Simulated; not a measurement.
Reactions of `OC1=CS1`.

Calculated with an electronic-structure code (gas phase, PBE0-D4/def2-TZVP geometries, no zero-point term in ΔE). CBS: MP2 limit from def2 TZ/QZ plus the TZ coupled-cluster correction, frozen cores. This one scheme is used for every species, atoms too. Functionals use def2-TZVPP. B3LYP here is the variant with VWN-RPA as its local correlation; programs differ in this. No spin–orbit coupling; open shells (•) take unrestricted orbitals. Spin–orbit coupling would lower the free atoms: a little for C, O, S. One conformer a species, not always the lowest.

| reaction | MP2/CBS(def2) (kJ/mol) | HF/CBS(def2) (kJ/mol) | B3LYP-D4 (kJ/mol) | PBE-D4 (kJ/mol) |
| --- | --- | --- | --- | --- |
| `OC1=CS1` + silanol → `[SiH3]OC1=CS1` + H₂O | -14 | -1 | -10 | -6 |
| `OC1=CS1` → 2 C• + 2 H• + O• + S• | 2386 | 1444 | 2283 | 2426 |
| `OC1=CS1` + CH₄ → `CC1=CS1` + H₂O | -66 | -52 | -45 | -40 |
| `OC1=CS1` → `O=C=CS` | -166 | -208 | -188 | -175 |

(1) Give the CCSD(T)/CBS values in the same order. (An estimate is asked.)

Largest T1 diagnostic: 0.016, for `O=C=CS`.

Results:

(1) The calculation gave: -12, 2287, -61, -170 kJ/mol.

Wall times of runs on species here (3 to 9 atoms): PBE-D4/def2-TZVPP single point (7 runs), 0.25 to 2.3 s each on 2 to 4 threads; PBE0-D4/def2-TZVP vibrational analysis (6 runs), 0.8 to 80 s each on 2 threads. They ran on Arm Neoverse V1 or Arm Neoverse V2 (where recorded). Some hosts were shared, and the program was a development build.
